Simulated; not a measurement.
The numbers below are computed, except where a source is named.
Species: U1.25+. Configuration: [Rn] 5f1.25 7s2 7p1.5 (fractional occupations, a model configuration). Code: a radial shooting solver on a logarithmic mesh with Libxc functionals. Model: Dirac Kohn-Sham, PBE, spin-unpolarised, spherical densities, finite nucleus; open shells are shared between the two j in proportion to 2j + 1; Fermi nuclear charge, rms radius 5.8571 fm.

Normalised radial functions P(r) = r R(r) (large component), r in bohr:

r,5f7/2
0.0005457,0.0000
0.0008819,0.0000
0.001425,0.0000
0.002322,0.0000
0.003752,0.0000
0.006064,0.0000
0.009799,0.0001
0.01584,0.0006
0.0258,0.0032
0.04169,0.0155
0.06738,0.0623
0.1089,0.1921
0.176,0.3981
0.2844,0.4246
0.4633,-0.0726
0.7487,-0.7592
1.21,-0.9007
1.955,-0.5139
3.16,-0.1438
5.148,-0.0151
8.319,-0.0003
13.44,0.0000

5f7/2: eigenvalue -22.497 eV, 1 radial node at r = 0.441 bohr, <r> = 1.32 bohr, 90 % of the charge inside 2.07 bohr.

Time and hardware: the calculation behind this needed 0.27 s on one thread (processor not recorded).
